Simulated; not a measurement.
`[SiH3][CH2][AlH][Br]` + `FC([SiH3])Cl` → `[F][AlH][Br]` + `[SiH3]CC([SiH3])Cl`  (redistribution)

Calculated with an electronic-structure code (gas phase, PBE0-D4/def2-TZVP geometries, no zero-point term in ΔE). CCSD(T)/CBS adds triple-zeta CCSD(T) − MP2 to the extrapolated MP2 energy (def2 sets, frozen cores). For Br outer-core shells are correlated without core-valence functions, which leaves a few kJ/mol of doubt a bond. Scalar relativity is left out up to krypton. One conformer a species, not always the lowest.

`[SiH3][CH2][AlH][Br]`:

```xyz
10

Si    0.701   -1.032   -0.776
C     0.578    0.451    0.357
Al   -1.225    1.116    0.582
Br   -2.563    0.066    2.072
H     0.100   -0.711   -2.101
H     2.111   -1.451   -1.001
H    -0.049   -2.180   -0.201
H     1.206    1.251   -0.050
H     0.982    0.162    1.334
H    -1.840    2.329   -0.217
```

`FC([SiH3])Cl`:

Z-matrix (Å, degrees):
```
C
Si 1 1.908
Cl 1 1.781 2 108.9
F 1 1.369 2 110.8 3 120.1
H 1 1.092 2 114.1 3 -117.9
H 2 1.482 1 107.7 3 61.8
H 2 1.481 1 108.1 3 -58.6
H 2 1.485 1 108.5 3 -178.9
```

`[F][AlH][Br]`:

Z-matrix (Å, degrees):
```
Al
F 1 1.641
Br 1 2.237 2 117.7
H 1 1.563 2 119.7 3 -180.0
```

`[SiH3]CC([SiH3])Cl`:

Cartesian coordinates in Å:
```
Si -1.434 0.329 -1.271
C 0.340 -0.277 -1.035
C 1.038 0.262 0.196
Si 0.319 -0.276 1.862
Cl 2.768 -0.275 0.222
H -1.500 1.801 -1.068
H -1.863 0.008 -2.657
H -2.365 -0.326 -0.317
H 0.330 -1.372 -1.020
H 0.899 0.014 -1.931
H 1.089 1.353 0.156
H 0.265 -1.759 1.899
H -1.058 0.272 2.009
H 1.171 0.245 2.957
```

```json
{"species": "`[SiH3][CH2][AlH][Br]`", "CCSD(T)/CBS(def2) energy (Eh)": "-3146.14648"}
{"species": "`FC([SiH3])Cl`", "CCSD(T)/CBS(def2) energy (Eh)": "-889.08323"}
{"species": "`[F][AlH][Br]`", "CCSD(T)/CBS(def2) energy (Eh)": "-2915.86674"}
{"species": "`[SiH3]CC([SiH3])Cl`", "CCSD(T)/CBS(def2) energy (Eh)": "-1119.44778"}
```

Question: Work out ΔE.

Answer: ΔE = (-2915.86674) + (-1119.44778) − (-3146.14648) − (-889.08323) = -0.08481 Eh = -53.2 kcal/mol.

Largest T1 diagnostic among the species: 0.011.

In def2-TZVPP, CCSD(T) changes the Hartree–Fock value by −1.7 kcal/mol (the triples alone add +0.1 kcal/mol) and MP2 changes it by −4.5 kcal/mol. The D4 term adds −2.0 kcal/mol with B3LYP and −1.1 kcal/mol with PBE0; it sums over pairs of atoms, weighted by their polarisabilities, and B3LYP, whose exchange is more repulsive, gets the larger term. From PBE to PBE0 (25 % exact exchange), in def2-TZVPP and without D4, ΔE moves by −1.6 kcal/mol.

B3LYP here is the variant with VWN-RPA as its local correlation; programs differ in this.

Wall times of runs on species here (4 to 14 atoms): PBE0-D4/def2-TZVPP single point (4 runs), 0.6 to 3.6 s each on 2 to 4 threads, plus one NVIDIA H100 GPU for one of the runs; PBE0-D4/def2-TZVP relaxation (4 runs), 4.5 to 44 s each on 2 to 4 threads, plus one NVIDIA H100 GPU for one of the runs; CCSD(T)/def2-TZVPP single point (4 runs), 3.8 s to 2.7 min each on 2 to 4 threads, plus one NVIDIA H100 GPU for one of the runs; PBE0-D4/def2-TZVP vibrational analysis (2 runs), 14 to 90 s each on 2 threads. They ran on various AMD EPYC and Arm Neoverse processors (where recorded). Some hosts and some GPUs were shared, and the program was a development build.
